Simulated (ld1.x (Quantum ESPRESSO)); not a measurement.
Building the RRKJ potential for lanthanum (PBE, scalar-relativistic).

ld1.x (Quantum ESPRESSO) 7.5 input, shortened:

```
&input
   title='La', zed=57., rel=1, dft='PBE', iswitch=3,
   config='[Xe] 4f0 5d1 6s1 6p0'
 /
 &inputp
   pseudotype=2, tm=.false., rho0=0.005, lloc=-2, rcloc=0.75,
   nlcc=.true., new_core_ps=.true., rcore=0.85
 /
4
5S  1  0   2.00   0.00  1.70  1.70  0.0
5P  2  1   6.00   0.00  1.75  1.75  0.0
5D  3  2   1.00   0.00  2.25  2.25  0.0
4F  4  3   0.00   0.00  1.00  1.00  0.0
 &test
   configts(1)='4f0 5s2 5p6 5d1 6s1 6p0'
 /
```

Occupied shells without a wave of their own: 6s. They enter only through the test configuration that unscreens the potential, and ld1.x also counts them in the model core charge.

All-electron outer shells of the reference configuration (PBE, scalar-relativistic, ld1.x):

| shell | level (eV) | outermost node (bohr) | outermost maximum (bohr) |
| --- | --- | --- | --- |
| 4p | -205.85 | 0.34 | 0.63 |
| 4d | -109.70 | 0.32 | 0.68 |
| 5s | -44.74 | 0.77 | 1.41 |
| 5p | -28.20 | 0.83 | 1.58 |
| 4f | -10.17 | – | 0.75 |
| 5d | -8.51 | 0.95 | 2.19 |
| 6s | -8.34 | 1.85 | 3.60 |
| 6p | -5.40 | 2.17 | 4.46 |

**Question.** Is a potential produced?

**Answer.** No. ld1.x (Quantum ESPRESSO) 7.5 stopped with "compute_phi: phi has nodes before r_c": the RRKJ expansion in Bessel functions gave a pseudo-wave with a node inside its radius. Before that it printed "This function has    1 nodes for 0 < r <    1.745".

The run behind this lasted 0.13 s of wall time on one thread (processor not recorded).
